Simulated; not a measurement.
Input (RI-MP2/def2-TZVPPD):
A basis named .json is the Basis Set Exchange file of that set.

Input:
```yaml
crystal:
  periodic: [false, false, false]
  atoms:
    - {symbol: Ga, position_ang: [-0.00000000, -0.00000000, -0.35303556]}
    - {symbol: O, position_ang: [0.00000000, 0.00000000, 1.36801278]}
basis:
  gaussian:
    orbitals: def2-TZVPPD.json
    fitting: {mean_field: def2-universal-jkfit, correlation: def2-TZVPPD-RIFIT.json}
magnetization: {spin_polarized: true, initial_magnetization: 1}
correlation: {method: mp2, electrons: outside_noble_gas}
```

Output (the lowest unrestricted Hartree–Fock solution found has its unpaired electron in a π orbital, so the final energies are those of the ²Π state, not of GaO's ²Σ⁺ ground state):

```
Functional definition: HF
integrals: 0.03 GiB planned
343 factors; integrals over basis functions are off by at most 8.8e-1 eV
267 factors; integrals over basis functions are off by at most 1.3e2 eV
mean field: 0.18 GiB planned
mean field evaluation 1: about -54364.2313 eV, gradient 3.7e1 eV
mean field evaluation 2: about -54355.7352 eV, gradient 5.9e1 eV
mean field evaluation 4: about -54370.7441 eV, gradient 2.3e0 eV
mean field evaluation 8: about -54371.1074 eV, gradient 3.0e-1 eV
mean field evaluation 16: about -54371.4498 eV, gradient 9.3e-1 eV
mean field evaluation 32: about -54371.1117 eV, gradient 4.3e-2 eV
mean field evaluation 64: about -54367.4771 eV, gradient 9.8e-1 eV
mean field evaluation 96: about -54371.1117 eV, gradient 6.8e-2 eV
mean field evaluation 128: about -54371.2083 eV, gradient 1.6e0 eV
mean field evaluation 160: about -54368.6689 eV, gradient 7.4e-2 eV
mean field evaluation 192: about -54371.1117 eV, gradient 3.2e-2 eV
mean field -54371.46326824 eV, -1998.1144208063 hartree, gradient 4.8e-9 eV, S^2 0.758292; 20 other end points of the search recorded, 0 dependent functions left out
15 core orbitals not correlated, not the lowest: weight in the atoms' cores, before any rotation towards them, 0.651 or more for the frozen orbitals, at most 0.345 for the correlated occupied ones
reference -54371.46326824 eV, -1998.1144208063 hartree; 5, 4 occupied and 74, 75 virtual orbitals, 267 factors
second order -6.46425828 eV of doubles, -0.00000000 eV of singles
Total energy: -54377.92752652 eV, -1998.3519779165 hartree
```
